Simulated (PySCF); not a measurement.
(NaCCH)2 ring, C₄H₂Na₂.
Cartesian coordinates in Å at the PBE0-D3(BJ)/def2-SVP level; atoms count from 1:
```
atom  x, y, z in Å
Na1    0.7787   -1.0397   -0.8002
C2     1.5846    0.5264    0.7962
C3     1.8373    1.3739    1.6639
Na4   -0.7594    1.1108    0.7178
C5    -1.5712   -0.4784   -0.8521
C6    -1.8448   -1.4007   -1.6328
H7     2.1528    2.0795    2.4160
H8    -2.1781   -2.1720   -2.3089
```

Computed, not measured: PySCF 2.14.0, density-fitted response routines, TDDFT CAM-B3LYP/def2-SVPD, vertical, gas phase, core orbitals frozen in the response.

Frontier orbitals with the atoms that hold most of them (Löwdin shares over 4%, at most four atoms; ? is withheld):

| orbital | ε (eV) | atoms |
| --- | --- | --- |
| HOMO-3 | -8.41 | C6 29%, C5 28%, C2 18%, C3 16% |
| HOMO-2 | -8.41 | C3 29%, C2 27%, C5 17%, C6 15% |
| HOMO-1 | -8.24 | ? |
| HOMO | -8.15 | ? |
| LUMO | -0.10 | Na1 45%, Na4 45% |
| LUMO+1 | -0.05 | Na4 48%, Na1 48% |
| LUMO+2 | 0.71 | Na1 47%, Na4 47% |

(1) Which atoms hold the HOMO-1, and with what shares?

(2) Give the leading atoms of the HOMO.

## Answers

(1) C6 (bonded to C and H) 24%; C3 (bonded to C and H) 24%; C5 (bonded to C and 2 Na) 21%; C2 (bonded to C and 2 Na) 20%.

(2) C3 (bonded to C and H) 24%; C6 (bonded to C and H) 24%; C2 (bonded to C and 2 Na) 22%; C5 (bonded to C and 2 Na) 21%.

Within 0.005 eV of a neighbour in this list lie HOMO-3/HOMO-2.

Task: The HOMO–LUMO gap is 8.05 eV. Where does the response calculation put the lowest singlet, and from which orbitals?

Result: S1 is at 5.44 eV (f = 0.0001), 2.61 eV below the gap, made of HOMO→LUMO (67%), HOMO-1→LUMO+1 (9%). Without the coupling terms of the response equations the lowest excitation would equal the gap.

Next come S2 at 5.49 eV (f 0.046), HOMO-1→LUMO (60%), HOMO→LUMO+1 (14%); S3 at 5.75 eV (f 0.0000), HOMO-3/HOMO-2→LUMO (≥66%), HOMO-3/HOMO-2→LUMO+1 (≥16%); S4 at 5.87 eV (f 0.115), HOMO-3/HOMO-2→LUMO (≥68%), HOMO-3/HOMO-2→LUMO+1 (≥10%); S5 at 5.87 eV (f 0.0013), HOMO→LUMO+1 (67%).

Orbitals of the list HOMO-3 to LUMO+2 that lie within 0.01 eV of each other are written together with a slash and their weights summed (≥ marks a lower bound); for degenerate orbitals outside that list single weights are arbitrary.

Löwdin shares depend on the basis, the more so with diffuse functions.

The run took 15 s wall on Arm Neoverse V2, one thread, no GPU (shared host).

One conformer stands for the species.
